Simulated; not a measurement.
Values are calculated unless marked as measured or tabulated.
Ionisation of Ra, [Rn] 7s2, to Ra+, [Rn] 7s1, under several functionals. Dirac Kohn-Sham, spin-unpolarised, spherical densities, point nucleus; a radial shooting solver on a logarithmic mesh with Libxc functionals.

| functional | E(Ra) (hartree) | Exc (hartree) | IE (eV) | -e(HOMO) (eV) | <r> HOMO (bohr) | IE error (eV) |
|---|---|---|---|---|---|---|
| revPBE | -25050.7461 | -442.1843 | 5.366 | 3.235 | 4.766 | +0.088 |
| HCTH/407 | -25063.6165 | -455.4564 | 5.424 | 3.274 | 4.824 | +0.146 |
| RPBE | -25050.9307 | -442.3699 | 5.349 | 3.224 | 4.786 | +0.070 |
| PBE | -25050.2739 | -441.7081 | 5.442 | 3.281 | 4.744 | +0.164 |
| BP86 | -25052.9074 | -444.3656 | 5.611 | 3.416 | 4.710 | +0.333 |

NIST Atomic Spectra Database: 5.278 eV (measured). Closest: RPBE. The Delta-SCF values span 0.26 eV, the total energies 13.34 hartree. The highest occupied level is 7s1/2. Spin polarisation and multiplet splitting are left out, so open shells lie too high by an amount that depends on their filling.

Beside tabulated values, note that spin-unpolarised runs miss the spin-polarisation part of the exchange energy of open shells.

Run times: 10 timed runs behind this took 0.21 to 0.22 s of wall time each (median 0.21 s), on one thread (processor not recorded).
